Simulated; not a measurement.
Reactions of `O[SiH](O)O[SiH](F)F`.

Isolated molecules relaxed with PBE0-D4/def2-TZVP; ΔE leaves out vibrations. CCSD(T)/CBS is the MP2 limit (def2-TZVPP, def2-QZVPP) plus CCSD(T) − MP2 in def2-TZVPP, frozen cores. This one scheme is used for every species. DFT in def2-TZVPP. B3LYP here is the variant with VWN-RPA as its local correlation; programs differ in this. For Ge outer-core shells are correlated without core-valence functions, which leaves a few kJ/mol of doubt a bond. Scalar relativity is left out up to krypton. Each species was taken in one conformer, which may not be the lowest.

```json
{"reaction": "`O[SiH](O)O[SiH](F)F` + CH₃NH₂ → `CN[SiH](O)O` + `O[SiH](F)F`", "HF/CBS(def2) (kJ/mol)": "79", "B3LYP-D4 (kJ/mol)": "66", "ωB97M-V (kJ/mol)": "63", "ωB97X-V (kJ/mol)": "63", "CCSD(T)/CBS(def2) (kJ/mol)": "64"}
{"reaction": "`O[SiH](O)O[SiH](F)F` + `C=CC(C)C` → `C=C[SiH](O)O` + `CC(C)O[SiH](F)F`", "HF/CBS(def2) (kJ/mol)": "181", "B3LYP-D4 (kJ/mol)": "168", "ωB97M-V (kJ/mol)": "170", "ωB97X-V (kJ/mol)": "167", "CCSD(T)/CBS(def2) (kJ/mol)": "176"}
{"reaction": "`O[SiH](O)O[SiH](F)F` + `[CH3][AlH][OH]` → `[CH3][AlH][O][SiH](F)F` + `O[SiH](O)O`", "HF/CBS(def2) (kJ/mol)": "-15", "B3LYP-D4 (kJ/mol)": "-9", "ωB97M-V (kJ/mol)": "-10", "ωB97X-V (kJ/mol)": "-10", "CCSD(T)/CBS(def2) (kJ/mol)": "-11"}
{"reaction": "`O[SiH](O)O[SiH](F)F` + `[OH][GeH2][OH]` → `[OH][GeH2][O][SiH](O)O` + `O[SiH](F)F`", "HF/CBS(def2) (kJ/mol)": "-3", "B3LYP-D4 (kJ/mol)": "-8", "ωB97M-V (kJ/mol)": "-10", "ωB97X-V (kJ/mol)": "-10", "CCSD(T)/CBS(def2) (kJ/mol)": "-9"}
{"reaction": "`O[SiH](O)O[SiH](F)F` + `[AlH3]` → `O[SiH](O)[AlH2]` + `O[SiH](F)F`", "HF/CBS(def2) (kJ/mol)": "193", "B3LYP-D4 (kJ/mol)": "163", "ωB97M-V (kJ/mol)": "168", "ωB97X-V (kJ/mol)": "161", "CCSD(T)/CBS(def2) (kJ/mol)": "163"}
{"reaction": "`O[SiH](O)O[SiH](F)F` + `CC(C)=O` → `C[SiH](O)O` + `CC(=O)O[SiH](F)F`", "HF/CBS(def2) (kJ/mol)": "122", "B3LYP-D4 (kJ/mol)": "104", "ωB97M-V (kJ/mol)": "99", "ωB97X-V (kJ/mol)": "98", "CCSD(T)/CBS(def2) (kJ/mol)": "108"}
{"reaction": "`O[SiH](O)O[SiH](F)F` + `C[SiH2][SiH](O)Cl` → `C[SiH2][SiH](F)F` + `O[SiH](O)O[SiH](O)Cl`", "HF/CBS(def2) (kJ/mol)": "16", "B3LYP-D4 (kJ/mol)": "11", "ωB97M-V (kJ/mol)": "11", "ωB97X-V (kJ/mol)": "10", "CCSD(T)/CBS(def2) (kJ/mol)": "13"}
{"reaction": "`O[SiH](O)O[SiH](F)F` + `O[SiH](O)S[SiH3]` → `O[SiH](O)S[SiH](O)O` + `F[SiH](F)O[SiH3]`", "HF/CBS(def2) (kJ/mol)": "23", "B3LYP-D4 (kJ/mol)": "11", "ωB97M-V (kJ/mol)": "13", "ωB97X-V (kJ/mol)": "14", "CCSD(T)/CBS(def2) (kJ/mol)": "14"}
{"reaction": "`O[SiH](O)O[SiH](F)F` + NH₃ → `N[SiH](F)F` + `O[SiH](O)O`", "HF/CBS(def2) (kJ/mol)": "73", "B3LYP-D4 (kJ/mol)": "68", "ωB97M-V (kJ/mol)": "63", "ωB97X-V (kJ/mol)": "63", "CCSD(T)/CBS(def2) (kJ/mol)": "66"}
{"reaction": "`O[SiH](O)O[SiH](F)F` + `C[SiH3]` → `C[SiH2][SiH](F)F` + `O[SiH](O)O`", "HF/CBS(def2) (kJ/mol)": "184", "B3LYP-D4 (kJ/mol)": "153", "ωB97M-V (kJ/mol)": "157", "ωB97X-V (kJ/mol)": "150", "CCSD(T)/CBS(def2) (kJ/mol)": "155"}
```

Largest T1 diagnostic: 0.014, for `CC(=O)O[SiH](F)F`.

Wall times of runs on species here (4 to 15 atoms): PBE0-D4/def2-TZVPP single point (26 runs), 0.35 to 5.5 s each on 2 to 4 threads, plus one NVIDIA H100 GPU for 6 of the runs; B97M-V/def2-TZVPP single point (19 runs), 1 to 12 s each on 2 to 4 threads, plus one NVIDIA H100 GPU for 2 of the runs; wB97M-V/def2-TZVPP single point (26 runs), 1.4 to 16 s each on 2 to 4 threads, plus one NVIDIA H100 GPU for 6 of the runs; CCSD(T)/def2-QZVPP single point (4 runs), 4.9 s to 4 min each on 2 threads, plus one NVIDIA H100 GPU for 2 of the runs; PBE0-D4/def2-TZVP relaxation (26 runs), 1.1 s to 1.9 min each on 2 to 4 threads, plus one NVIDIA H100 GPU for 6 of the runs; PBE0-D4/def2-TZVP vibrational analysis (19 runs), 6 s to 3.2 min each on 2 to 4 threads, plus one NVIDIA H100 GPU for 2 of the runs. They ran on various AMD EPYC, Arm Neoverse and Intel Xeon processors (where recorded). Some hosts and some GPUs were shared, so the times are rough. The program was a development build.
